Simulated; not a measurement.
A geometry optimisation was started from the structure below. GeH5, start shape: trigonal bipyramidal.

```xyz
6

Ge     0.0000     0.0000     0.0000
H      0.0000     0.0000     1.5316
H      0.0000     0.0000    -1.5316
H      1.5316     0.0000     0.0000
H     -0.7658     1.3264     0.0000
H     -0.7658    -1.3264     0.0000
```
Charge 0, spin multiplicity 2.

Question: Where does a relaxation with PBE-D3(BJ)/def2-TZVP, unrestricted take it?

Answer: After 5 energy evaluations the energy has fallen by 5.00 kcal/mol and the intended bonds are there, in a shape that is trigonal bipyramidal. The end point (D3h): first-order saddle, 120i cm⁻¹. The lowest imaginary mode moves mainly H4, H5, H6. The symmetry of the start probably held the run here.
Displaced along the imaginary mode, the structure relaxes by a further 4.67 kcal/mol and now it ends as a complex of GeH4 + H (closest contact H2···H5 3.3 Å), SMILES [GeH4].[H]. No longer counted as bonds: Ge1–H2 (1.67 → 3.44 Å). The end point (C3v): minimum of the loosely bound pieces.

Final geometry:
```xyz
6

Ge     0.0000     0.0000    -0.4496
H      0.0002     0.0000     2.9903
H     -0.0008     0.0000    -1.9939
H      1.4558     0.0000     0.0640
H     -0.7276     1.2605     0.0650
H     -0.7276    -1.2605     0.0650
```

At the end point <S²> = 0.75. At the end point: Which piece holds the spin is not read from the run. At the end point: Distances between the pieces and their soft modes are only loosely converged. Bonds are judged by distance (1.2 times the sum of covalent radii, 1.32 for bridging hydrogen, 1.5 where pieces are held stiffly; atoms across a flat four-ring of two O, N, S or halogen bridges, and doubly bridged s-block atoms, are not joined).
